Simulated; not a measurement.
Fm I, configuration [Hg] 5f12 6p5.75 7s2 7p0.25 (fractional occupations, a model configuration). Method: non-relativistic Kohn-Sham, TPSS, spin-polarised, spherical densities, point nucleus; open shells are filled with parallel spins first (spin-orbit coupling, left out, can overturn this in heavy ions); meta-GGA in the generalised Kohn-Sham scheme; relativity is left out, which matters for an element this heavy; computed with a radial shooting solver on a logarithmic mesh with Libxc functionals.

Unscreened Slater integrals over Kohn-Sham orbitals (hartree). They are taken over the spin-up orbitals.

integral,value
"F0(7p,7p)",0.15746
"F2(7p,7p)",0.085860
"F0(7p,7s)",0.17421
"G1(7p,7s)",0.11154
"F0(7p,5f)",0.20504
"F2(7p,5f)",0.020413
"G2(7p,5f)",0.0046919
"G4(7p,5f)",0.0041147
"F0(7p,6p)",0.20047
"F2(7p,6p)",0.037224
"G0(7p,6p)",0.0058369
"G2(7p,6p)",0.0078694
"F0(7s,7s)",0.19985
"F0(7s,5f)",0.25750
"G3(7s,5f)",0.0073026
"F0(7s,6p)",0.24951
"G1(7s,6p)",0.013895
"F0(5f,5f)",0.89544
"F2(5f,5f)",0.44528
"F4(5f,5f)",0.29144
"F6(5f,5f)",0.21433
"F0(5f,6p)",0.62093
"F2(5f,6p)",0.24282
"G2(5f,6p)",0.12993
"G4(5f,6p)",0.099324
"F0(6p,6p)",0.52691
"F2(6p,6p)",0.28837

Derived for the open shells (J is the average intra-shell exchange parameter used in DFT+U). 5f: F4/F2 = 0.655, F6/F2 = 0.481, J = (286 F2 + 195 F4 + 250 F6)/6435 = 0.03695 hartree. 6p: J = F2/5 = 0.05767 hartree. 7p: J = F2/5 = 0.01717 hartree.

The calculation behind this needed 0.39 s of wall time on one thread (processor not recorded).
